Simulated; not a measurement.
All-electron atom: Ra39+ in [Kr] 4d10 4f3. Calculated with a radial shooting solver on a logarithmic mesh with Libxc functionals: scalar-relativistic Kohn-Sham, BLYP, spin-polarised, spherical densities, finite nucleus; open shells are filled with parallel spins first (spin-orbit coupling, left out, can overturn this in heavy ions); Fermi nuclear charge, rms radius 5.7211 fm.

Normalised radial functions P(r) = r R(r), r in bohr:

r           4p up  4p down  4d down
0.001802   0.0254   0.0253   0.0002
0.002645   0.0468   0.0468   0.0007
0.003883   0.0856   0.0855   0.0019
0.005701   0.1537   0.1535   0.0052
0.00837    0.2672   0.2667   0.0141
0.01229    0.4397   0.4389   0.0373
0.01804    0.6605   0.6593   0.0946
0.02649    0.8484   0.8468   0.2240
0.03889    0.8016   0.8001   0.4767
0.05709    0.2628   0.2620   0.8602
0.08382   -0.7065  -0.7055   1.1878
0.1231    -1.2286  -1.2260   0.9618
0.1807    -0.1962  -0.1943  -0.2184
0.2652     1.6125   1.6112  -1.6416
0.3894     1.8503   1.8506  -1.7882
0.5717     0.7029   0.7051  -0.7716
0.8394     0.0786   0.0793  -0.1115
1.232      0.0017   0.0017  -0.0035
1.809      0.0000   0.0000  0.0000

4p up: eigenvalue -2300.5 eV, 2 radial nodes at r = 0.0639, 0.188 bohr, <r> = 0.345 bohr, 90 % of the charge inside 0.494 bohr. 4p down: eigenvalue -2294.3 eV, 2 radial nodes at r = 0.0639, 0.188 bohr, <r> = 0.345 bohr, 90 % of the charge inside 0.494 bohr. 4d down: eigenvalue -1990.1 eV, 1 radial node at r = 0.171 bohr, <r> = 0.348 bohr, 90 % of the charge inside 0.508 bohr.

The run behind this took 0.22 s (wall time) on one thread (processor not recorded).
